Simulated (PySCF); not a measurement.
Several structures and their simulated spectra, in scrambled order.

A. SMILES C=C[P@@](C)(=N)C(C)C
B. `InChI=1S/C3H7N/c1-2-3-4/h2H,1,3-4H2`
C. `CC(C)=PCN(C)C`

Spectrum 1. ¹H NMR (400 MHz, computed): δ 6.40 (ddt, J = 18.0, 11.5, 6.7 Hz, 1H), 5.46 (dt, J = 18.0, 2.0 Hz, 1H), 5.27 (dt, J = 11.5, 1.9 Hz, 1H), 3.68 (dt, J = 6.7, 2.0 Hz, 2H), 0.52 (br s, 2H). ¹³C{¹H} NMR (computed): δ 150.4 (CH), 120.8 (CH2), 53.3 (CH2).

Spectrum 2. ¹H NMR (400 MHz, computed): δ 2.79 (m, 2H), 2.47 (m, 3H), 2.34 (s, 6H), 2.33 (m, 3H). ¹³C{¹H} NMR (computed): δ 212.2 (C), 66.3 (CH2), 48.4 (CH3), 34.5 (CH3), 27.6 (CH3).

Spectrum 3. ¹H NMR (400 MHz, computed): δ 6.72 (m, 1H), 6.57 (m, 1H), 6.53 (m, 1H), 1.55 (m, 1H), 1.46 (m, 3H), 1.09 (m, 3H), 1.03 (m, 3H), 0.29 (br s, 1H). ¹³C{¹H} NMR (computed): δ 143.1 (CH), 142.8 (CH2), 39.5 (CH), 19.6 (CH3), 17.4 (CH3), 17.0 (CH3).

No solvent, fast rotation and ring inversion assumed for equivalent nuclei, no relativistic terms, a single conformation. σ from GIAO-PBE0/pcSseg-1; structure optimised with GFN2-xTB; B3LYP/pcJ-1 coupling constants (spin–dipole term left out of most H,H and C,H couplings); PySCF 2.14.

Shifts are taken against calculated references (same method and geometry level): ¹H (σref 31.72), ¹³C (σref 186.93) against TMS. Multiplet labels drop J under 1 Hz and among equivalent protons, and merge close values. Unscaled 3J(H,H) run several per cent high. Splittings of carbon signals by F and P are missing where no couplings were computed. Where no couplings were computed, multiplicities follow the n + 1 count of equivalent neighbours, and m marks all less simple cases (inequivalent or close neighbours, rings, F or P nearby). Shifts are as computed. Against solution values, carbons near 30 ppm lie about +3 ppm off and those near 130 ppm about +5 ppm. Of 1211 compounds with measured shifts, 218 miss one by over three times the rms of a fit or turn the order of signals round; such compounds aren't used in these exercises. OH and NH positions are gas-phase values without hydrogen bonding to other molecules.

Problem. Which spectrum belongs to which compound?

Solution. 1–B, 2–C, 3–A.

- Spectrum 1 (B): 3 ¹³C signals; δC 150.4 is an alkene CH; δC 120.8 is a terminal =CH2 carbon.
- Spectrum 2 (C): 5 ¹³C signals; δC 66.3 is an sp3 CH2 bonded to N and P; δC 48.4 is a methyl carbon bonded to N.
- Spectrum 3 (A): 6 ¹³C signals; δC 143.1 is an alkene CH; δC 142.8 is a terminal =CH2 carbon.

Wall-clock times: B3LYP/pcJ-1 indirect spin-spin coupling (11 atoms), 13 s; PBE0/pcSseg-1 NMR shielding (3 runs, 11 to 22 atoms), 6.3 s to 1.9 min each. They ran on one thread of Arm Neoverse V2 (where recorded). This isn't a like-for-like benchmark. Some hosts were shared with other jobs.
